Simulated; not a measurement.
Minus the highest occupied eigenvalue as an estimate of the ionisation energy, Cl to Cl16+. The LB94 potential has the -1/r tail that LDA and GGA lack but no energy functional. Calculated with a radial shooting solver on a logarithmic mesh with Libxc functionals: Dirac Kohn-Sham, LB94 model potential, spin-unpolarised, spherical densities, finite nucleus; open shells fill j = l - 1/2 first; Fermi nuclear charge, rms radius 3.3654 fm.

species	configuration	HOMO	-e(HOMO) (eV)	<r> (bohr)	IE, NIST (eV)	kind
Cl	[Ne] 3s2 3p5	3p3/2	13.533	1.84	12.968	exp.
Cl+	[Ne] 3s2 3p4	3p3/2	24.907	1.70	23.814	exp.
Cl2+	[Ne] 3s2 3p3	3p3/2	37.677	1.60	39.8	semi-emp.
Cl3+	[Ne] 3s2 3p2	3p1/2	51.895	1.51	53.2	semi-emp.
Cl4+	[Ne] 3s2 3p1	3p1/2	67.125	1.43	67.7	semi-emp.
Cl5+	[Ne] 3s2	3s1/2	97.839	1.30	96.94	semi-emp.
Cl6+	[Ne] 3s1	3s1/2	115.85	1.24	114.20	exp.
Cl7+	[Ne]	2p3/2	342.00	0.401	348.31	exp.
Cl8+	[He] 2s2 2p5	2p3/2	396.85	0.387	400.85	exp.
Cl9+	[He] 2s2 2p4	2p3/2	454.53	0.374	456.7	semi-emp.
Cl10+	[He] 2s2 2p3	2p3/2	514.93	0.363	530.0	semi-emp.
Cl11+	[He] 2s2 2p2	2p1/2	580.28	0.350	591.6	semi-emp.
Cl12+	[He] 2s2 2p1	2p1/2	645.89	0.339	656.3	semi-emp.
Cl13+	[He] 2s2	2s1/2	743.84	0.386	750.2	semi-emp.
Cl14+	[He] 2s1	2s1/2	802.91	0.379	809.20	theory
Cl15+	[He]	1s1/2	3625.2	0.0900	3658.3	theory
Cl16+	1s1	1s1/2	3875.1	0.0883	3946.3	theory

Reference values: NIST Atomic Spectra Database (exp. = measured, semi-emp. = semi-empirical, theory = theoretical value adopted there). Spin polarisation and multiplet splitting are left out.

Beside tabulated values, note that spin-unpolarised runs miss the spin-polarisation part of the exchange energy of open shells.

Cost: 17 timed runs behind this took 0.03 to 5.4 s of wall time each (median 0.06 s), on one thread (processor not recorded).
